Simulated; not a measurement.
Consider the formal exchange of groups at a B–H bond: `BNCO` + `CC(N)(O)S` → `OBNCO` + `CC(N)S`.

Program: an electronic-structure code. Geometries: PBE0-D4/def2-TZVP. ΔE: electronic, gas phase. CCSD(T)/CBS adds triple-zeta CCSD(T) − MP2 to the extrapolated MP2 energy (def2 sets, frozen cores). This one scheme is used for every species. DFT in def2-TZVPP. B3LYP here is the variant with VWN-RPA as its local correlation; programs differ in this. One conformer a species, not always the lowest.

`BNCO`:

Cartesian coordinates in Å:
```
B 0.824 0.054 -1.337
N -0.319 -0.036 -0.557
C -0.376 -0.409 0.831
O -0.835 0.631 1.652
H 1.880 -0.208 -0.835
H 0.725 0.389 -2.480
H -1.222 0.193 -0.947
H 0.624 -0.751 1.116
H -1.085 -1.227 0.983
H -0.216 1.364 1.575
```

`CC(N)(O)S`:

Cartesian coordinates in Å:
```
C 0.044 0.961 0.744
C -0.021 -0.320 -0.065
N -0.682 -0.088 -1.302
O -0.691 -1.337 0.659
S 1.662 -1.001 -0.404
H 0.572 1.738 0.191
H -0.973 1.306 0.952
H 0.559 0.795 1.691
H -0.716 -0.942 -1.845
H -1.632 0.227 -1.133
H -0.271 -1.435 1.520
H 2.150 0.095 -1.006
```

`OBNCO`:

```xyz
11

O    -0.749   -2.380    0.394
B    -0.002   -1.320   -0.036
N    -0.152   -0.005    0.441
C     0.598    1.125   -0.023
O    -0.173    2.036   -0.767
H    -1.401   -2.168    1.066
H     0.828   -1.541   -0.870
H    -0.863    0.233    1.118
H     1.443    0.741   -0.604
H     0.988    1.706    0.816
H    -0.518    1.571   -1.534
```

`CC(N)S`:

```xyz
11

C    -0.680   -0.460    0.704
C     0.518    0.037   -0.084
N     0.442   -0.145   -1.516
S     0.786    1.833    0.143
H    -0.543   -0.330    1.780
H    -1.583    0.077    0.405
H    -0.829   -1.527    0.511
H     1.421   -0.475    0.258
H    -0.431    0.225   -1.875
H     0.494   -1.127   -1.754
H     0.406    1.892    1.429
```

Question: Is it downhill or uphill in electronic energy at CCSD(T)/CBS, and by how much? (An estimate is asked.)

Answer: Computed: Downhill: ΔE = -35.4 kcal/mol.

Question: What do these levels give: PBE-D4, r2SCAN-D4, B3LYP-D4, ωB97X-V, ωB97M-V, PBE0, B3LYP, HF/def2-TZVPP, CCSD/def2-TZVPP, CCSD(T)/def2-TZVPP, HF/def2-QZVPP, MP2/def2-QZVPP? (Best estimate.)

Answer: The calculation gave: PBE-D4 -34.1, r2SCAN-D4 -34.7, B3LYP-D4 -35.4, ωB97X-V -34.2, ωB97M-V -34.8, PBE0 -35.5, B3LYP -36.3, HF/def2-TZVPP -37.5, CCSD/def2-TZVPP -35.8, CCSD(T)/def2-TZVPP -35.1, HF/def2-QZVPP -37.8, MP2/def2-QZVPP -36.3 kcal/mol.

Largest T1 diagnostic among the species: 0.012.

From PBE to PBE0 (25 % exact exchange), in def2-TZVPP and without D4, ΔE moves by −0.9 kcal/mol. In def2-TZVPP, CCSD(T) changes the Hartree–Fock value by +2.4 kcal/mol (the triples alone add +0.7 kcal/mol) and MP2 changes it by +1.5 kcal/mol. The D4 term adds +0.9 kcal/mol with B3LYP and +0.4 kcal/mol with PBE0; it sums over pairs of atoms, weighted by their polarisabilities, and B3LYP, whose exchange is more repulsive, gets the larger term.

Wall times of runs on species here (10 to 12 atoms): PBE-D4/def2-TZVPP single point (4 runs), 2.5 to 3.8 s each on 2 to 4 threads; B3LYP-D4/def2-TZVPP single point (4 runs), 3.6 to 6.5 s each on 2 to 4 threads; wB97X-V/def2-TZVPP single point (4 runs), 7 to 12 s each on 2 to 4 threads; MP2/def2-QZVPP single point (3 runs), 21 to 32 s each on 2 to 4 threads; CCSD(T)/def2-QZVPP single point, 39 s on one NVIDIA H100 GPU, with 2 threads; PBE0-D4/def2-TZVP vibrational analysis (2 runs), 1.9 to 3.2 min each on 2 threads. They ran on various AMD EPYC and Arm Neoverse processors. The hosts and some GPUs were shared with other jobs. The program was a development build.
